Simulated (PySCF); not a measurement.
**Solvent effects on NMR parameters**

Molfile (atoms numbered from 1):
```
C7H14P
     RDKit          3D

 22 21  0  0  0  0  0  0  0  0999 V2000
    3.3881   -0.2464    0.2379 C   0  0  0  0  0  0  0  0  0  0  0  0
    2.4002   -0.7312   -0.5161 C   0  0  0  0  0  0  0  0  0  0  0  0
    1.0230   -1.0283   -0.0020 C   0  0  0  0  0  0  0  0  0  0  0  0
   -0.1808    0.2097   -0.5797 P   0  0  2  0  0  0  0  0  0  0  0  0
    0.2816    1.8368    0.0293 C   0  0  0  0  0  0  0  0  0  0  0  0
   -1.8679   -0.2250   -0.1390 C   0  0  0  0  0  0  0  0  0  0  0  0
   -2.7354   -0.4429   -1.1368 C   0  0  0  0  0  0  0  0  0  0  0  0
   -2.1813   -0.3226    1.3245 C   0  0  0  0  0  0  0  0  0  0  0  0
    3.2564   -0.0417    1.3056 H   0  0  0  0  0  0  0  0  0  0  0  0
    4.3786   -0.0604   -0.1843 H   0  0  0  0  0  0  0  0  0  0  0  0
    2.5789   -0.9439   -1.5765 H   0  0  0  0  0  0  0  0  0  0  0  0
    0.6480   -2.0075   -0.3451 H   0  0  0  0  0  0  0  0  0  0  0  0
    0.9833   -1.0203    1.1000 H   0  0  0  0  0  0  0  0  0  0  0  0
   -0.1133    0.2374   -1.9883 H   0  0  0  0  0  0  0  0  0  0  0  0
    0.1983    1.8544    1.1260 H   0  0  0  0  0  0  0  0  0  0  0  0
   -0.3884    2.5945   -0.4012 H   0  0  0  0  0  0  0  0  0  0  0  0
    1.3223    2.0471   -0.2572 H   0  0  0  0  0  0  0  0  0  0  0  0
   -2.4586   -0.3621   -2.1917 H   0  0  0  0  0  0  0  0  0  0  0  0
   -3.7735   -0.7146   -0.9194 H   0  0  0  0  0  0  0  0  0  0  0  0
   -3.2410   -0.5735    1.4673 H   0  0  0  0  0  0  0  0  0  0  0  0
   -1.9877    0.6255    1.8513 H   0  0  0  0  0  0  0  0  0  0  0  0
   -1.5833   -1.1055    1.8187 H   0  0  0  0  0  0  0  0  0  0  0  0
  1  2  2  0
  2  3  1  0
  3  4  1  0
  4  5  1  0
  4  6  1  0
  6  7  2  0
  6  8  1  0
  1  9  1  0
  1 10  1  0
  2 11  1  0
  3 12  1  0
  3 13  1  0
  4 14  1  6
  5 15  1  0
  5 16  1  0
  5 17  1  0
  7 18  1  0
  7 19  1  0
  8 20  1  0
  8 21  1  0
  8 22  1  0
M  CHG  1   4   1
M  END
```

GIAO PBE0/pcSseg-1 in PySCF 2.14 on one PBE0-D3(BJ)/def2-SVP conformer, non-relativistic, equivalent nuclei averaged. Solvents enter as an IEF-PCM continuum (tetrahydrofuran with ε = 7.4, acetone with ε = 20.5) around the gas-phase geometry. Shifts are referred to TMS computed in the same medium.

Gas phase, δ in ppm: C7 151.8, C1 143.0, C6 131.4, C2 126.9, C3 29.8, C8 18.9, C5 2.0, H19 6.84, H18 6.64, H10 6.43, H9 6.21, H11 5.78, H14 5.56, H12 3.08. Dipole moment 1.40 D.

Question: How does each δ change in the continuum?

Answer: 
```json
{"atoms": "C7", "environment": "terminal =CH2 carbon", "Δδ, tetrahydrofuran": "-2.3", "Δδ, acetone": "-2.7"}
{"atoms": "C1", "environment": "terminal =CH2 carbon", "Δδ, tetrahydrofuran": "-4.9", "Δδ, acetone": "-5.7"}
{"atoms": "C6", "environment": "fully substituted alkene carbon", "Δδ, tetrahydrofuran": "+4.0", "Δδ, acetone": "+4.6"}
{"atoms": "C2", "environment": "alkene CH", "Δδ, tetrahydrofuran": "+6.8", "Δδ, acetone": "+8.0"}
{"atoms": "C3", "environment": "allylic sp3 CH2 bonded to P", "Δδ, tetrahydrofuran": "+0.4", "Δδ, acetone": "+0.4"}
{"atoms": "C8", "environment": "allylic methyl carbon", "Δδ, tetrahydrofuran": "+0.9", "Δδ, acetone": "+1.1"}
{"atoms": "C5", "environment": "methyl carbon bonded to P", "Δδ, tetrahydrofuran": "+0.9", "Δδ, acetone": "+1.0"}
{"atoms": "H19", "environment": "hydrogen on a terminal =CH2 carbon", "Δδ, tetrahydrofuran": "-0.17", "Δδ, acetone": "-0.20"}
{"atoms": "H18", "environment": "hydrogen on a terminal =CH2 carbon", "Δδ, tetrahydrofuran": "0.00", "Δδ, acetone": "+0.01"}
{"atoms": "H10", "environment": "hydrogen on a terminal =CH2 carbon", "Δδ, tetrahydrofuran": "-0.37", "Δδ, acetone": "-0.43"}
{"atoms": "H9", "environment": "hydrogen on a terminal =CH2 carbon", "Δδ, tetrahydrofuran": "-0.18", "Δδ, acetone": "-0.20"}
{"atoms": "H11", "environment": "hydrogen on an alkene CH", "Δδ, tetrahydrofuran": "+0.17", "Δδ, acetone": "+0.21"}
{"atoms": "H14", "environment": "hydrogen on a phosphorus bonded to 3 C", "Δδ, tetrahydrofuran": "+0.44", "Δδ, acetone": "+0.53"}
{"atoms": "H12", "environment": "hydrogen on an allylic sp3 CH2 bonded to P", "Δδ, tetrahydrofuran": "+0.01", "Δδ, acetone": "+0.01"}
```

Changes are relative to the gas phase. The dipole moment becomes 1.76 D in tetrahydrofuran, 1.82 D in acetone.

Question: Which of the listed nuclei move most (in ppm), and what does the model miss?

Answer: C2 (alkene CH, +8.0 ppm) in acetone. A continuum only polarises the solute; specific hydrogen bonds, the anisotropy of aromatic solvents and changes of geometry or conformer are outside it, as are counter-ions.

Timing: 3 timed runs behind this (PBE0/pcSseg-1 NMR shielding; inputs of 22 atoms) took 19 to 26 s of wall time each, on one thread of AMD EPYC 9R45. The hosts were shared with other jobs.
